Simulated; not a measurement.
U86+, 6 electrons, occupied as [He] 2s2 2p2.

Calculated with a radial shooting solver on a logarithmic mesh with Libxc functionals: non-relativistic Kohn-Sham, LB94 model potential, spin-polarised, spherical densities, point nucleus; open shells are filled with parallel spins first (spin-orbit coupling, left out, can overturn this in heavy ions); relativity is left out, which matters for an element this heavy.

Energy parts (eV):
kinetic: 337397.32
electron-nucleus: -682788.60
Hartree: 10737.44
(The LB94 potential has no energy functional, so no total or exchange-correlation energy is given.)

Orbitals (lengths in bohr, moments of r in powers of bohr; <r^-3> diverges for s and p1/2; r(max) is where P^2 peaks):
| orbital | occ. | eigenvalue (eV) | <r^-3> | r(max) | <r^4> |
|---|---|---|---|---|---|
| 1s down | 1 | -111184.1 | - | 0.01091 | 3.222e-07 |
| 1s up | 1 | -111164.7 | - | 0.01091 | 3.229e-07 |
| 2s up | 1 | -26713.24 | - | 0.05798 | 0.00004434 |
| 2s down | 1 | -26620.91 | - | 0.05802 | 0.00004461 |
| 2p up | 2 | -26434.28 | 30240 | 0.04461 | 0.00002668 |
| 2p down | 0 | -26346.45 | 30300 | 0.04457 | 0.00002678 |
| 3s up | 0 | -11707.34 | - | 0.1465 | 0.0009808 |
| 3s down | 0 | -11680.66 | - | 0.1467 | 0.0009873 |
| 3p up | 0 | -11619.36 | 8769 | 0.1354 | 0.0007906 |
| 3p down | 0 | -11594.81 | 8766 | 0.1356 | 0.0007953 |

The highest occupied level is 2p up at -26434 eV. Spin moment in Bohr magnetons: 2. The spin density at the nucleus is 60.98 e/bohr^3 (1s -34.80, 2s 95.78). For comparison, the ionisation energy in NIST's Atomic Spectra Database is 31060 eV (theoretical). In exact Kohn-Sham theory the highest level is minus the ionisation energy; the functional's error, spin-orbit coupling or QED terms that a run lacks, the filling of open shells and the uncertainty of a tabulated value can all part the two. The electron density at the nucleus is 5.498e+05 e/bohr^3.

Time and hardware: the calculation behind this took 0.07 s of wall time on one thread (processor not recorded).
